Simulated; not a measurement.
One composition, many first guesses: Re(O)3(Me), drawn as [CH3][Re](=[O])(=[O])=[O]. Multiplicity 1 throughout.

Start A:

```xyz
8

Re     0.5057    -0.9514    -0.4475
O      1.7339    -0.1465    -1.2022
O      0.7981    -1.6832     1.0051
O     -0.8005    -1.4301    -1.3382
C     -0.4427     0.8361     0.3940
H      0.2666     1.3449     1.0483
H     -1.3248     0.5343     0.9635
H     -0.7362     1.4959    -0.4232
```
Charge 0, spin multiplicity 1.

The numbers are results of PBE0-D3(BJ)/def2-TZVP with def2 ECPs, restricted, not measurements.

|  | start | first stationary point | final structure | point group; torsions O2-Re1-C5-H6 (°) | ΔE (kcal/mol) |
|---|---|---|---|---|---|
| A | torsions set: O2-Re1-C5-H6 = -60 deg | minimum | same bonds | C3v; -60 | 0.0 |
| B | torsions set: O2-Re1-C5-H6 = 180 deg | minimum | same bonds | C3v; -180 | 0.0 |
| C | torsions set: O2-Re1-C5-H6 = 0 deg | minimum | same bonds | C3v; 60 | 0.0 |
| D | torsions set: O2-Re1-C5-H6 = 90 deg | minimum | same bonds | C3v; 60 | 0.0 |
| E | reference geometry (rough xTB geometry) | minimum | same bonds | C3v; -60 | 0.0 |

ΔE is the electronic energy of the final structure above the lowest one found. Bonds are judged by distance (1.2 times the sum of covalent radii, 1.32 for bridging hydrogen, 1.5 where pieces are held stiffly; atoms across a flat four-ring of two O, N, S or halogen bridges, and doubly bridged s-block atoms, are not joined). These are local relaxations, not a global search.
Spin–orbit coupling is left out, which matters for heavy atoms.
